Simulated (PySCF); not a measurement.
Species: C6H8Si.
Bonds: C1–C2 (triple), C2–Si3, Si3–C4, C4–C5, C5–C6 (double), C6–C7, Si3–C7. Hydrogens: H8 on C1; H9 on Si3; H10, H11 on C4; H12 on C5; H13 on C6; H14, H15 on C7.

The same species was optimised twice, with GFN2-xTB and with PBE0-D3(BJ)/def2-SVP (PySCF), and the same property calculations (PySCF, gas phase) were run on both structures.

| coordinate | GFN2-xTB | PBE0-D3(BJ)/def2-SVP | change |
| --- | --- | --- | --- |
| C5=C6 (Å) | 1.322 | 1.341 | +0.019 |
| C1≡C2 (Å) | 1.202 | 1.218 | +0.016 |
| C2–Si3 (Å) | 1.852 | 1.838 | -0.014 |
| Si3–C4 (Å) | 1.910 | 1.898 | -0.012 |
| Si3–C7 (Å) | 1.910 | 1.898 | -0.012 |
| C4–C5 (Å) | 1.500 | 1.507 | +0.007 |
| C6–C7 (Å) | 1.500 | 1.507 | +0.007 |
| C4–Si3–C7 (°) | 93.5 | 96.3 | +2.8 |
| Si3–C4–C5 (°) | 104.1 | 102.3 | -1.8 |
| Si3–C7–C6 (°) | 104.1 | 102.3 | -1.8 |
| C2–Si3–C4 (°) | 111.7 | 112.5 | +0.8 |
| C2–Si3–C7 (°) | 111.8 | 112.5 | +0.7 |
| C4–C5–C6 (°) | 119.1 | 119.6 | +0.5 |
| C5–C6–C7 (°) | 119.2 | 119.5 | +0.3 |
| C1–C2–Si3 (°) | 179.6 | 179.4 | -0.2 |

Rotational constants: A = 4353, B = 1485, C = 1337 MHz (GFN2-xTB) against A = 4343, B = 1496, C = 1331 MHz (PBE0-D3(BJ)/def2-SVP). Point groups within 0.08 Å: Cs and Cs.

On the GFN2-xTB structure: lowest singlet, TDDFT (eV) 5.86 [B3LYP/def2-SVPD]; lowest triplet, Tamm–Dancoff (eV) 4.52 [B3LYP/def2-SVPD]; isotropic polarisability (au) 91.3 [B3LYP/def2-SVPD]; HOMO (eV) -6.90 [B3LYP/def2-SVPD]; LUMO (eV) -0.25 [B3LYP/def2-SVPD]; dipole (D) 0.20 [B3LYP/def2-SVPD]; HOMO (eV) -7.11 [PBE0/pcSseg-1]; LUMO (eV) 0.02 [PBE0/pcSseg-1]; dipole (D) 0.17 [PBE0/pcSseg-1]; GIAO shielding of C1 (ppm) 82.7 [PBE0/pcSseg-1]; GIAO shielding of C2 (ppm) 97.0 [PBE0/pcSseg-1]; GIAO shielding of Si3 (ppm) 381.8 [PBE0/pcSseg-1]; GIAO shielding of C4/C7 (mean) (ppm) 164.9 [PBE0/pcSseg-1]; GIAO shielding of C5/C6 (mean) (ppm) 48.7 [PBE0/pcSseg-1].

Problem. What do these properties become on the PBE0-D3(BJ)/def2-SVP structure?

Solution. 
| property | level | on GFN2-xTB | on PBE0-D3(BJ)/def2-SVP | change |
| --- | --- | --- | --- | --- |
| lowest singlet, TDDFT (eV) | B3LYP/def2-SVPD | 5.86 | 5.86 | 0.00 |
| lowest triplet, Tamm–Dancoff (eV) | B3LYP/def2-SVPD | 4.52 | 4.34 | -0.18 |
| isotropic polarisability (au) | B3LYP/def2-SVPD | 91.3 | 92.9 | +1.6 |
| HOMO (eV) | B3LYP/def2-SVPD | -6.90 | -6.93 | -0.03 |
| LUMO (eV) | B3LYP/def2-SVPD | -0.25 | -0.29 | -0.04 |
| dipole (D) | B3LYP/def2-SVPD | 0.20 | 0.35 | +0.15 |
| energy, GFN2-xTB geometry as zero (kcal/mol) | B3LYP/def2-SVPD | 0.0 | -1.9 | -1.9 |
| HOMO (eV) | PBE0/pcSseg-1 | -7.11 | -7.13 | -0.02 |
| LUMO (eV) | PBE0/pcSseg-1 | 0.02 | -0.02 | -0.04 |
| dipole (D) | PBE0/pcSseg-1 | 0.17 | 0.32 | +0.15 |
| energy, GFN2-xTB geometry as zero (kcal/mol) | PBE0/pcSseg-1 | 0.0 | -1.1 | -1.1 |
| GIAO shielding of C1 (ppm) | PBE0/pcSseg-1 | 82.7 | 79.7 | -3.0 |
| GIAO shielding of C2 (ppm) | PBE0/pcSseg-1 | 97.0 | 95.4 | -1.6 |
| GIAO shielding of Si3 (ppm) | PBE0/pcSseg-1 | 381.8 | 380.4 | -1.4 |
| GIAO shielding of C4/C7 (mean) (ppm) | PBE0/pcSseg-1 | 164.9 | 165.3 | +0.4 |
| GIAO shielding of C5/C6 (mean) (ppm) | PBE0/pcSseg-1 | 48.7 | 43.9 | -4.8 |

The heavy atoms differ by 0.022 Å rms after alignment. Among bonds between heavy atoms C5=C6 changes most (+0.019 Å). Changes are differences of the printed values. Neither structure is proved a minimum here.

Wall-clock times with 15 atoms in the input: PBE0/pcSseg-1 NMR shielding (2 runs), 19 to 27 s each; PBE0-D3(BJ)/def2-SVP geometry optimisation, 71 s; TDDFT B3LYP/def2-SVPD (2 runs), 44 s to 3.9 min each. They ran on one thread of Arm Neoverse V1 or Arm Neoverse V2 (where recorded). This isn't a like-for-like benchmark. Some hosts were shared, so the times are rough.
